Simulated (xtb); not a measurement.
xtb input (GFN2-xTB):

```bash
xtb mol.xyz --gfn 2 --sp --chrg 1 --uhf 0
```
mol.xyz:
```
16

C     -1.70345816    -0.82158574    -0.42605077
C     -0.57951860     0.05057871     0.16201849
C     -0.52169045     1.42769907    -0.49865260
C      0.69230231    -0.73077476    -0.00652922
O      1.86069893     0.06915361     0.67621405
H     -2.65467468    -0.30859008    -0.29303817
H     -1.77366522    -1.79206422     0.06621758
H     -1.55782401    -0.98073214    -1.49585457
H     -0.77544493     0.15857401     1.23661376
H     -0.35550657     1.33457491    -1.57377631
H      0.26553022     2.06089505    -0.08740342
H     -1.46813513     1.94616339    -0.35210667
H      0.69901426    -1.69909476     0.48738837
H      1.04608912    -0.78957378    -1.03264474
H      2.72140072    -0.38873599     0.66588578
H      1.64181404     0.34985113     1.58429050
```

End of the output:

```
    13   1 H    0.988 --     4 C    0.970
    14   1 H    0.983 --     4 C    0.960
    15   1 H    0.847 --     5 O    0.835
    16   1 H    0.847 --     5 O    0.831
 ---------------------------------------------------------------------------

Topologies differ in total number of bonds
Writing topology from bond orders to xtbtopo.mol

molecular dipole:
                 x           y           z       tot (Debye)
 q only:        2.155      -0.508       1.056
   full:        2.466      -0.621       1.319       7.281
molecular quadrupole (traceless):
                xx          xy          yy          xz          yz          zz
 q only:        9.716      -2.268      -6.221       7.510       0.422      -3.494
Note: The following floating-point exceptions are signalling: IEEE_UNDERFLOW_FLAG IEEE_DENORMAL
normal termination of xtb
  q+dip:        9.764      -3.798      -7.526       7.789       0.018      -2.238
   full:       10.184      -3.356      -7.441       8.316       0.315      -2.744

           -------------------------------------------------
          | TOTAL ENERGY              -17.763056977429 Eh   |
          | GRADIENT NORM               0.036250530883 Eh/α |
          | HOMO-LUMO GAP               5.978639852670 eV   |
           -------------------------------------------------

------------------------------------------------------------------------
------------------------------------------------------------------------
 total:
 SCF:
```
